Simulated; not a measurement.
Tb(CN)3 in a box, plane waves

DFT PBE, spin-orbit coupling, plane waves, PAW, molecule in a box. The geometry was relaxed with Gaussian bases (PBE; Tb lcecp-1-SVP with ECP54, C def2-SVP, N def2-SVP).

```yaml
crystal:
  lattice:
    - [14.31, 0.0, 0.0]
    - [0.0, 15.13, 0.0]
    - [0.0, 0.0, 9.0]
  atoms:
    - { symbol: Tb, position: [0.43808386, 0.4999306, 0.5], spin: 6.0, spin_axis: [0.0, 0.0, 1.0] }
    - { symbol: C, position: [0.60280783, 0.49993126, 0.5] }
    - { symbol: "N", position: [0.68531936, 0.49993192, 0.5] }
    - { symbol: C, position: [0.35572117, 0.63485393, 0.5] }
    - { symbol: "N", position: [0.31446541, 0.70243754, 0.5] }
    - { symbol: C, position: [0.35572327, 0.36500661, 0.5] }
    - { symbol: "N", position: [0.3144682, 0.29742234, 0.5] }
basis:
  ecutwfc: 420
  ecutrho_ratio: 4
kpoints:
  mp_grid: { grid: [1, 1, 1] }
hamiltonian:
  xc: pbe
scf:
  occupations: { method: gaussian, width: 0.01 }
output:
  forces: true
  eigenvalues: true
  populations: true
  hubbard: { sites: [{ species: Tb, l: f }] }
  write_density: true
  write_potential: true
  elf: true
  volumetric_format: npy
magnetization:
  noncollinear: true
  spin_orbit: true
```

Command:
```sh
dft run input.yaml --threads 2 --pin off --max-ram 5120MiB --backend cpu --events-out ev --progress --plain --runs-dir out
```
It took 3.2 min on 2 threads of Arm Neoverse V1, on a shared host, peak memory 3.2 GiB.

Q: How does the SCF go?

A: 
```
SCF iter   1: F=—  HF=-11863.959926 eV  |F-HF|=—  |Δ(HF+E_count)|=         —  Δρ=6.05e-2
preconditioner: auto → Resta (q_TF=auto, 1.461 Å⁻¹)  ε∞=1.5  [insulator: Δε(μ)=0.155 eV  Ē_g=6.722 eV  σ=0.010 eV  W_gap=1.00  n_s
spin=Noncollinear: Resta preconditioning applied to the charge; magnetization (m_x, m_y, m_z) channels mix plain (no charge-respon
SCF iter   2: F=—  HF=-11852.494147 eV  |F-HF|=—  |Δ(HF+E_count)|=    1.15e1  Δρ=2.31e-2
SCF iter   3: F=—  HF=-11854.913385 eV  |F-HF|=—  |Δ(HF+E_count)|=    2.42e0  Δρ=1.66e-2
...
SCF iter  31: F=—  HF=-11855.776586 eV  |F-HF|=—  |Δ(HF+E_count)|=   1.84e-4  Δρ=1.53e-5
SCF iter  32: F=—  HF=-11855.776589 eV  |F-HF|=—  |Δ(HF+E_count)|=   2.46e-6  Δρ=1.34e-5
SCF iter  33: F=—  HF=-11855.776588 eV  |F-HF|=—  |Δ(HF+E_count)|=   4.84e-7  Δρ=3.52e-6
SCF iter  34: F=—  HF=-11855.776588 eV  |F-HF|=—  |Δ(HF+E_count)|=   1.02e-8  Δρ=2.84e-6
SCF iter  35: F=-11855.776588 eV  HF=-11855.776588 eV  |F-HF|=6.33e-9  |Δ(HF+E_count)|=   2.53e-8  Δρ=6.38e-7
```

Q: Which levels lie next to the highest filled one (eV, counted from it)?

A: Filled: -1.24, -1.19, -1.14, -1.13, -1.13, -0.85, -0.83, -0.80, -0.76, 0.00. Empty: 0.38, 0.38, 0.52, 0.89, 0.90, 1.17, 2.78, 3.11.

Q: How is the f shell of Tb1 filled?

A: Natural occupations, full = 1; spinor: 0.01, 0.02, 0.03, 0.04, 0.05, 0.07, 0.99, 0.99, 0.99, 0.99, 0.99, 1.00, 1.00, 1.00; in all 8.18 e. Spin moment (0.00, 0.00, 5.68) μB, orbital moment (0.00, 0.00, 1.08) μB.

Q: What forces are left at this geometry, relaxed with Gaussian bases (eV/Å)?

A: 
```
Tb   0.00  0.00  0.00
C    0.68  0.00  0.00
N   -0.91  0.00  0.00
C   -0.35  0.55  0.00
N    0.47 -0.79  0.00
C   -0.35 -0.55  0.00
N    0.47  0.79  0.00
```

The open shells may stand above their lowest state.

A frequency check found unstable modes (1, the lowest at -32 cm⁻¹), so the relaxed geometry is a saddle point, or these are noise. An lcecp potential fixes the number of 4f electrons, so in runs with it no electron can move into or out of that shell.
